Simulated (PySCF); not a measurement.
**Removing the step error of a finite difference**

System: H4F2GeSSi (SMILES F[SiH](F)[S][GeH3]), singlet, at a GFN2-xTB geometry. Level: PBE/6-31G, polarisability in PySCF. Sums are taken with unrounded values, so a last digit can differ.

Second differences of the energy in a field along z gave a polarisability along z of 50.249 bohr³ at step 0.005 and 50.598 bohr³ at step 0.05 (atomic units).

**Question.** Extrapolate to zero step.

**Answer.** The leading error of a symmetric difference goes as h², so A(h) = A0 + c h². Then c = (50.598 - (50.249))/(0.05² - 0.005²) = 141 (atomic units) and A0 = 50.249 - c × 0.005² = 50.246 bohr³. The analytic value from the same program and level is 50.246 bohr³: the smaller step missed it by 0.003, the extrapolation by 0.000.
